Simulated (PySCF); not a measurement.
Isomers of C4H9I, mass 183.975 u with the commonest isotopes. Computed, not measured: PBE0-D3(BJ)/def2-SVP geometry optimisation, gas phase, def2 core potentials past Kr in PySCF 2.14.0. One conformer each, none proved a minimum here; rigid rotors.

Question: Order these by out-of-plane moment Σ m c² = (Ia + Ib − Ic)/2, largest first.
A. `[CH3:1][CH:2]([CH3:3])[CH2:4][I:5]` with C1–C2–C4–I5 66°
B. `[CH3:1][CH2:2][CH2:3][CH2:4][I:5]` with C1–C2–C3–C4 180°, C2–C3–C4–I5 180°
C. t-butyl iodide (`CC(C)(C)I`)

Answer: C (55.58 u·Å²), A (11.04 u·Å²), B (6.33 u·Å²).

Question: Order these by rotational constant B, smallest first.
A. t-butyl iodide (`CC(C)(C)I`)
B. `[CH3:1][CH:2]([CH3:3])[CH2:4][I:5]` with C1–C2–C4–I5 66°
C. `[CH3:1][CH2:2][CH2:3][CH2:4][I:5]` with C1–C2–C3–C4 180°, C2–C3–C4–I5 180°

Answer: C (727.2 MHz), B (1082 MHz), A (1548 MHz).

Question: Order these by rotational constant C, smallest first.
A. `CC(C)(C)I` (t-butyl iodide)
B. `[CH3:1][CH2:2][CH2:3][CH2:4][I:5]` with C1–C2–C3–C4 180°, C2–C3–C4–I5 180°
C. `[CH3:1][CH:2]([CH3:3])[CH2:4][I:5]` with C1–C2–C4–I5 66°

Answer: B (706.5 MHz), C (985.4 MHz), A (1548 MHz).

```json
{"SMILES": "CCCCI", "point group": "Cs", "Ia (u·Å²)": "32.93", "Ib (u·Å²)": "695.00", "Ic (u·Å²)": "715.28", "κ": "-1.00", "μa (D)": "2.04", "μb (D)": "0.60", "μc (D)": "0.00"}
{"SMILES": "CC(C)CI", "point group": "C1", "Ia (u·Å²)": "67.75", "Ib (u·Å²)": "467.18", "Ic (u·Å²)": "512.85", "κ": "-0.97", "μa (D)": "1.96", "μb (D)": "0.45", "μc (D)": "0.17"}
{"SMILES": "CC(C)(C)I", "point group": "C3v", "Ia (u·Å²)": "111.17", "Ib (u·Å²)": "326.55", "Ic (u·Å²)": "326.57", "κ": "-1.00", "μa (D)": "2.34", "μb (D)": "0.00", "μc (D)": "0.00"}
```

Timing: 3 timed runs behind this (PBE0-D3(BJ)/def2-SVP geometry optimisation; inputs of 14 atoms) took 36 to 78 s of wall time each, on one thread of various Arm Neoverse processors. The hosts were shared with other jobs, which can slow a run.
